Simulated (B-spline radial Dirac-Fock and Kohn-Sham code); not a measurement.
## What relativity does to the binding energies of Pa¹⁴⁺

System: the Pa¹⁴⁺ ion in the configuration [Xe] 4f14 5d9.

Both columns are ΔSCF binding energies of the configuration average from a radial finite-basis atomic code: non-relativistic Hartree-Fock with a point nucleus, and Dirac-Fock with a finite nucleus and the Coulomb interaction alone, averaged over the two j levels with weights 2j+1.

```
shell  Hartree-Fock (eV)  Dirac-Fock (eV)  shift (eV)  shift (%)
   1s            99021.6         113550.4   +14528.79     +14.67
   2s            17457.9          21458.1    +4000.17     +22.91
   2p            16865.1          18241.2    +1376.10      +8.16
   3s             4609.3           5637.6    +1028.24     +22.31
   3p             4321.0           4716.0     +395.07      +9.14
   4s             1358.9           1638.1     +279.25     +20.55
   4p             1225.4           1328.5     +103.07      +8.41
   4f              635.5            602.5      -33.03      -5.20
   5s              475.2            545.2      +70.03     +14.74
   5p              420.4            444.1      +23.65      +5.63
   5d              323.7            320.6       -3.15      -0.97
```

Relativity binds 1s, 2s, 2p, 3s, 3p, 4s, 4p, 5s, 5p more strongly, among those listed most of all 2s in relative terms, and 4f, 5d more weakly, because the contracted s and p shells screen the nucleus better.

Values without a named source are computed, but for edge energies of neutral atoms, which are taken from tables.
